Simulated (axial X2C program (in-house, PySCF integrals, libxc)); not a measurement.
## Potential curves of DsS⁺, with spin–orbit coupling

Computed with an in-house all-electron X2C program for linear molecules (integrals from PySCF). Two-component (2c) means X2C with spin–orbit coupling and atomic mean-field two-electron Coulomb and Gaunt terms. Basis: Ds dyall-cv3z [14s16p12d9f4g], S dyall-av3z [9s8p3d2f] (cores contracted in-house); Gaussian nuclei, density fitting, unrestricted open shells. Masses: Ds 281 u (mass number), S 31.972 u.

State: Ω = 5/2 (⟨Sz⟩ = 0.53, ⟨Lz⟩ = 1.97 at r2SCAN). Energies in cm⁻¹ from the fragments at the same level (Ds+ + S). Fits are polynomials in 1 − R0/R over 0.85 to 1.23 times the lowest point R0.

```
 R (Å)  r2SCAN
1.8131  -17759
1.8964  -27398
1.9590  -31492
2.0215  -33609
2.0840  -34253
2.1569  -33659
2.2299  -32064
2.3237  -29093
2.4383  -24756
2.6050  -18194
```

Occupations by symmetry block were frozen at the best pattern of an incomplete PBE0 search. Dissociation energies refer to the lowest single-determinant-based atoms at the same level and basis. Density functionals use the spin component along the axis (collinear). A 2c atom that is not at its ground J level misses part of its spin–orbit lowering, and De is too large by that part (0.04 eV or less for light atoms). This holds for r2SCAN. Without a current term, density functionals place determinants with orbital angular momentum somewhat too high. At some level and bond length an empty orbital lies below a filled one. The lowest spin-free determinant has another configuration (M_S = 3/2, Λ = 2), so the order of states is uncertain and this need not be the ground state.

Fit the r2SCAN curve near its minimum: give the equilibrium distance, the harmonic wavenumber and the well depth.

At r2SCAN, 2c: Re = 2.087 Å, ωe ≈ 564 cm⁻¹, De = 4.25 eV to Ds+ + S; Be follows as 0.135 cm⁻¹.

Time and hardware: the calculation behind this (2 atoms in its input) needed 20 s on one thread of Arm Neoverse N1. The host was shared with other jobs, which can slow a run.
